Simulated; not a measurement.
The numbers below are computed, except where a source is named.
Species: Th2+. Configuration: [Rn] 5f1 6d1.

Code: a radial shooting solver on a logarithmic mesh with Libxc functionals. Model: Dirac Kohn-Sham, LDA (Slater exchange, Perdew-Wang correlation), spin-unpolarised, spherical densities, point nucleus; open shells fill j = l - 1/2 first.

Energy parts (eV):
| part | energy |
|---|---|
| total | -721710.62 |
| kinetic | 875143.34 |
| electron-nucleus | -1854144.48 |
| Hartree | 269422.76 |
| exchange-correlation | -12132.24 |

Orbitals (lengths in bohr, moments of r in powers of bohr; <r^-3> diverges for s and p1/2):
orbital  occ.  eigenvalue (eV)  <r^-3>
1s1/2       2        -109743.7       -
2s1/2       2        -20335.50       -
2p1/2       2        -19596.45       -
2p3/2       4        -16165.06   32600
3s1/2       2        -5100.932       -
3p1/2       2        -4765.357       -
3p3/2       4        -3979.523    8005
3d3/2       4        -3443.427    1422
3d5/2       6        -3282.136    1108
4s1/2       2        -1287.320       -
4p1/2       2        -1137.387       -
4p3/2       4        -934.6059    2084
4d3/2       4        -694.4072   345.3
4d5/2       6        -656.9156   261.9
4f5/2       6        -341.4878   63.49
4f7/2       8        -331.9298   59.58
5s1/2       2        -290.1565       -
5p1/2       2        -233.0151       -
5p3/2       4        -186.3334   477.4
5d3/2       4        -103.0297   63.89
5d5/2       6         -96.2159   47.78
6s1/2       2         -55.8113       -
6p1/2       2         -39.6338       -
6p3/2       4         -32.0302   75.31
6d3/2       1         -14.1871   5.683
5f5/2       1         -13.9651   4.252
6d5/2       0         -13.5898   4.182
5f7/2       0         -13.3667   3.860

The highest occupied level is 5f5/2 at -13.965 eV. The density falls to 0.001 e/bohr^3 at r = 4.13 bohr.

The calculation behind this took 0.3 s of wall time on one thread (processor not recorded).
